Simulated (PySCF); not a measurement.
C2H7AsBN.
Geometry (GFN2-xTB, Å), atoms numbered from 1 in this order:
```
atom  x, y, z in Å
N1    -0.605    1.965    1.140
C2    -1.092    1.002    0.739
C3    -1.519   -0.243    0.201
B4    -0.280   -0.786   -0.758
As5    1.503    0.135   -0.043
H6    -2.438   -0.112   -0.368
H7    -1.731   -0.922    1.030
H8    -0.056   -1.950   -0.658
H9    -0.327   -0.399   -1.884
H10    2.808   -0.363   -0.557
H11    1.818    1.560   -0.244
H12    1.922    0.111    1.376
```

The closed-shell ground state was solved at several levels (PySCF, density fitting, gas phase). The calculation is non-relativistic and has no spin–orbit coupling, an omission that weighs most on arsenic.

```csv
level,basis functions,total energy (Eh),HOMO (eV),LUMO (eV),gap (eV),dipole (D)
wB97X-D/def2-SVPD,174,-2395.4791,-10.32,1.56,11.88,2.62
PBE0/pcSseg-1,144,-2395.1310,-8.44,0.07,8.51,2.70
```

(1) Estimate the row for B3LYP/pcJ-1 (pcSseg-1 on As), a basis of 219 functions; the other rows only guide the guess.

(2) Over all these levels, which gives the widest orbital gap and which the narrowest?

(3) How far do the dipole and the HOMO energy spread over the levels?

Results:

(1) Total energy -2395.6866 Eh, HOMO -8.22 eV, LUMO -0.21 eV, gap 8.01 eV, dipole 2.62 D.

(2) wB97X-D/def2-SVPD (range-separated hybrid) has the widest, 11.88 eV, and B3LYP/pcJ-1 (pcSseg-1 on As) (global hybrid, 20 % exact exchange) the narrowest, 8.01 eV. Functional and basis both differ between the two, so the spread mixes both effects.

(3) The dipole runs from 2.62 to 2.70 D (mean 2.65 D) and the HOMO from -10.32 to -8.22 eV.

One conformer stands for the species.

The pairwise dispersion term of wB97X-D wasn't added to the energies; at a given geometry it leaves orbitals and properties as they are.

Time and hardware: 3 timed runs behind this (inputs of 12 atoms) needed 29 to 73 s of wall time each, on one thread of Arm Neoverse N1. Of these: PBE0/pcSseg-1 NMR shielding, 29 s; TDDFT wB97X-D/def2-SVPD, 59 s. This isn't a like-for-like benchmark. The hosts were shared with other jobs, which can slow a run.
